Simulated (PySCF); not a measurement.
# How methods differ on the fine-structure interval of Sg⁶⁹⁺

Sg⁶⁹⁺ [Kr] 4d1 [4d3/2^1, M_J = 3/2] → Sg⁶⁹⁺ [Kr] 4d1 [4d5/2^1, M_J = 5/2], as a difference of total energies. Calculation: PySCF 2.14, in an even-tempered Gaussian basis (15 s from 14 bohr⁻², ratio 2.8; 14 p from 18 bohr⁻², ratio 2.8; 9 d from 18 bohr⁻², ratio 2.8; 3 f from 64 bohr⁻², ratio 3); the two-component X2C-1e Hamiltonian. Correlated levels: [Ar] 3d10 frozen; the 88 highest virtual spinors dropped. "Screened" scales the spin-orbit matrix elements by Boettger's factors to mimic the two-electron term; Breit and QED terms are absent.

```csv
method,fine-structure interval (cm⁻¹)
GHF (screened spin-orbit),1030000
GMP2 (screened spin-orbit),1032100
GHF (bare spin-orbit),1139800
```
